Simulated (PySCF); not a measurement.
## How methods differ on the ionisation energy of Rf²⁺

Rf²⁺ [Rn] 5f14 7s2 → Rf³⁺ [Rn] 5f14 7s1 [7s1/2^1, M_J = 1/2], as a difference of total energies. All numbers are calculated (PySCF 2.14, the two-component X2C-1e Hamiltonian, in dyall-v2z (26s23p16d12f, 259 functions)). Correlated levels: [Xe] 4f14 5d10 5f14 frozen; the 234 highest virtual spinors dropped. "Screened" scales the spin-orbit matrix elements by Boettger's factors to mimic the two-electron term; Breit and QED terms are absent.

```json
{"method": "GHF (spin-free)", "ionisation energy (eV)": "22.161"}
{"method": "GMP2 (spin-free)", "ionisation energy (eV)": "23.296"}
{"method": "GHF (screened spin-orbit)", "ionisation energy (eV)": "22.198"}
{"method": "GMP2 (screened spin-orbit)", "ionisation energy (eV)": "23.324"}
```

Task: How much does correlation contribute at GMP2 (screened spin-orbit)?

Result: 23.324 − (22.198) = 1.126 eV, measured against GHF (screened spin-orbit).

MP2 underrates the near-degeneracy of ns² with np² in the lower species.

For comparison: 23.84 ± 0.04 eV (theoretical estimate listed by NIST; NIST Atomic Spectra Database, ionization energies).
